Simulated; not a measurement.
Problem. Charge is removed step by step from the 4f down level of Os2+, starting from [Xe] 4f(up 7, down 7) 5d6. Level of theory: scalar-relativistic Kohn-Sham, PBE, spin-polarised, spherical densities, finite nucleus; open shells are filled with parallel spins first (spin-orbit coupling, left out, can overturn this in heavy ions); Fermi nuclear charge, rms radius 5.4126 fm (a radial shooting solver on a logarithmic mesh with Libxc functionals). At the starting occupation the eigenvalue is -68.680 eV. Estimate the energy to remove one whole electron from this level, the eigenvalue at the end, and how far E(n) bends from a straight line.

Solution. Delta-SCF 80.457 eV; final eigenvalue -92.536 eV; the deviation from the straight line is -2.983 eV at 0.5 electron removed, the largest on the grid computed. Slater's transition state (half an electron removed) gives 80.295 eV. Integrating minus the eigenvalue over the occupation (Janak's theorem) gives 80.399 eV. In this scalar-relativistic scheme the density is built from large components alone, so the theorem holds only approximately. The mean slope of the eigenvalue, de/dn, is 23.9 eV per electron.

Cost: 5 timed runs behind this took 0.27 s of wall time each, on one thread (processor not recorded).
